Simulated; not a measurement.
The structure below was handed to an optimiser as a first guess. [HfH3]+, start shape: T-shaped.

```xyz
4

Hf    -0.5110     0.0000     0.0000
H     -0.5110     0.0000     2.0442
H     -0.5110     0.0000    -2.0442
H      1.5331     0.0000     0.0000
```
Charge +1, spin multiplicity 1.

Method: PBE0-D3(BJ)/def2-TZVP with def2 ECPs, restricted as run.

After 7 energy evaluations the energy has fallen by 50.9 kcal/mol and the intended bonds are there, in a shape that is trigonal planar. The end point (D3h): first-order saddle, 542i cm⁻¹. The lowest imaginary mode moves mainly H2, H3, H4.
Pushed off the saddle, the structure relaxes by a further 9.28 kcal/mol and now the bonds are those of the previous point, in a shape that is pyramidal, angles summing to 304° (now against before: sorted bond angles differing by up to 19°). The end point (C3v): minimum.

Final distances Hf1–H2 1.787 Å, Hf1–H3 1.787 Å, Hf1–H4 1.787 Å; angles at Hf1 101, 101, 101°.

Spin–orbit coupling is left out, which matters for heavy atoms. Bonds are judged by distance (1.2 times the sum of covalent radii, 1.32 for bridging hydrogen, 1.5 where pieces are held stiffly; atoms across a flat four-ring of two O, N, S or halogen bridges, and doubly bridged s-block atoms, are not joined).

The first relaxation and Hessian took roughly 23 core-seconds.
